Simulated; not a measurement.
U III, 90 electrons, occupied as [Rn] 5f3 7s1 (not the ground configuration).

Method: scalar-relativistic Kohn-Sham, PBEsol, spin-polarised, spherical densities, finite nucleus; open shells are filled with parallel spins first (spin-orbit coupling, left out, can overturn this in heavy ions); Fermi nuclear charge, rms radius 5.8571 fm; computed with a radial shooting solver on a logarithmic mesh with Libxc functionals.

Energy parts (hartree):
part                       energy
total                 -27953.9730
kinetic                32824.6412
electron-nucleus      -70675.4590
Hartree                10361.3590
exchange-correlation    -464.5142

Orbitals (lengths in bohr, moments of r in powers of bohr; r(90%) holds 90 % of the orbital's charge):
| orbital | occ. | eigenvalue (hartree) | <1/r> | r(90%) |
|---|---|---|---|---|
| 1s up | 1 | -4259.137 | 122.5 | 0.0253 |
| 1s down | 1 | -4259.137 | 122.5 | 0.0253 |
| 2s up | 1 | -796.9170 | 28.88 | 0.0896 |
| 2s down | 1 | -796.9165 | 28.88 | 0.0896 |
| 2p up | 3 | -662.7937 | 24.15 | 0.0874 |
| 2p down | 3 | -662.7933 | 24.15 | 0.0874 |
| 3s up | 1 | -201.6232 | 10.65 | 0.217 |
| 3s down | 1 | -201.6135 | 10.65 | 0.217 |
| 3p up | 3 | -164.3659 | 9.317 | 0.228 |
| 3p down | 3 | -164.3559 | 9.318 | 0.228 |
| 3d up | 5 | -131.8940 | 8.646 | 0.214 |
| 3d down | 5 | -131.8862 | 8.647 | 0.214 |
| 4s up | 1 | -51.76211 | 4.649 | 0.458 |
| 4s down | 1 | -51.75520 | 4.649 | 0.458 |
| 4p up | 3 | -39.58197 | 4.092 | 0.498 |
| 4p down | 3 | -39.57592 | 4.092 | 0.498 |
| 4d up | 5 | -27.28138 | 3.696 | 0.530 |
| 4d down | 5 | -27.27480 | 3.696 | 0.530 |
| 4f up | 7 | -14.24098 | 3.353 | 0.550 |
| 4f down | 7 | -14.23110 | 3.353 | 0.550 |
| 5s up | 1 | -11.93230 | 2.095 | 0.942 |
| 5s down | 1 | -11.89917 | 2.098 | 0.941 |
| 5p up | 3 | -8.16818 | 1.807 | 1.07 |
| 5p down | 3 | -8.12391 | 1.811 | 1.07 |
| 5d up | 5 | -4.19851 | 1.495 | 1.29 |
| 5d down | 5 | -4.14151 | 1.500 | 1.29 |
| 5f up | 3 | -0.68447 | 0.9304 | 2.31 |
| 5f down | 0 | -0.62037 | 0.9264 | 2.33 |
| 6s up | 1 | -2.32440 | 0.8984 | 2.08 |
| 6s down | 1 | -2.25957 | 0.8947 | 2.09 |
| 6p up | 3 | -1.41080 | 0.7195 | 2.58 |
| 6p down | 3 | -1.35490 | 0.7158 | 2.58 |
| 7s up | 1 | -0.59525 | 0.3676 | 4.85 |
| 7s down | 0 | -0.54514 | 0.3659 | 4.87 |

The highest occupied level is 7s up at -16.198 eV. The configuration is held as typed, so some empty levels lie below it. Spin moment in Bohr magnetons: 4. The density falls to 0.001 e/bohr^3 at r = 4.38 bohr. The electron density at the nucleus is 6.757e+06 e/bohr^3 (large components only). The spin density at the nucleus is 223.5 e/bohr^3 (1s 0.7, 2s -0.6, 3s -5.4, 4s 5.0, 5s -25.7, 6s 15.5, 7s 234.1).

Time and hardware: the run behind this took 0.36 s of wall time on one thread (processor not recorded).
